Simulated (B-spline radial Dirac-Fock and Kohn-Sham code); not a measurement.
# Scattering functions of At⁴⁰⁺

System: astatine as At⁴⁰⁺, [Kr] 4d9.

The run's input, task.json:

```json
{"items": [{
  "Z": 85,
  "q": 40,
  "cfg": [[1, 0, 2], [2, 0, 2], [2, 1, 6], [3, 0, 2], [3, 1, 6], [3, 2, 10], [4, 0, 2], [4, 1, 6], [4, 2, 9]],
  "A": 210,
  "rrms": 5.5391,
  "do": ["scatter"],
  "s": [0.0, 0.03, 0.04, 0.05, 0.06, 0.08, 0.09, 0.12, 0.14, 0.18, 0.22, 0.27, 0.34, 0.42, 0.51, 0.63, 0.78, 0.97, 1.2, 1.48, 1.83, 2.26, 2.79],
  "pz": [0, 0.1, 0.2, 0.3, 0.4, 0.5, 0.6, 0.8, 1.0, 1.2, 1.4, 1.6, 1.8, 2.0, 2.5, 3.0, 4.0, 5.0, 7.0, 10.0, 15.0, 20.0, 30.0, 40.0, 60.0, 100.0],
  "hv_scatter": [1000, 2000, 5000, 8047.8, 17479.3, 50000, 100000, 200000]
}]}
```

Command: `python xray_run.py task.json out`

Level of theory: relativistic Hartree-Fock (Dirac-Fock) wave functions, averaged over the configuration; a radial finite-basis atomic code. f₀ is the Fourier transform of the spherical electron density, S the Waller-Hartree incoherent function, and s = sin θ/λ. The electron scattering factor follows from the Mott-Bethe formula f_e = 0.023934 Å⁻¹·(Z − f₀)/s².

| s (Å⁻¹) | f₀ | S | f_e (Å) |
| --- | --- | --- | --- |
| 0 | 45.000 | 0.000 | – |
| 0.03 | 44.980 | 0.016 | 1064.259 |
| 0.04 | 44.965 | 0.029 | 598.876 |
| 0.05 | 44.945 | 0.045 | 383.470 |
| 0.06 | 44.921 | 0.065 | 266.459 |
| 0.08 | 44.860 | 0.115 | 150.112 |
| 0.09 | 44.822 | 0.146 | 118.717 |
| 0.12 | 44.685 | 0.258 | 67.007 |
| 0.14 | 44.572 | 0.350 | 49.367 |
| 0.18 | 44.297 | 0.574 | 30.068 |
| 0.22 | 43.956 | 0.849 | 20.297 |
| 0.27 | 43.442 | 1.260 | 13.644 |
| 0.34 | 42.570 | 1.947 | 8.785 |
| 0.42 | 41.376 | 2.866 | 5.919 |
| 0.51 | 39.823 | 4.030 | 4.157 |
| 0.63 | 37.490 | 5.714 | 2.865 |
| 0.78 | 34.330 | 7.899 | 1.993 |
| 0.97 | 30.278 | 10.610 | 1.392 |
| 1.2 | 25.787 | 13.664 | 0.984 |
| 1.48 | 21.410 | 17.031 | 0.695 |
| 1.83 | 17.676 | 20.736 | 0.481 |
| 2.26 | 14.825 | 24.460 | 0.329 |
| 2.79 | 12.270 | 27.878 | 0.224 |

f₀ starts at the number of electrons, 45, and has fallen to half at s ≈ 1.41 Å⁻¹. The sum of ⟨r²⟩ over the electrons is 2.983 bohr². For an ion f_e diverges as s goes to zero, because of the net charge.

Values without a named source are computed, but for edge energies of neutral atoms, which are taken from tables.
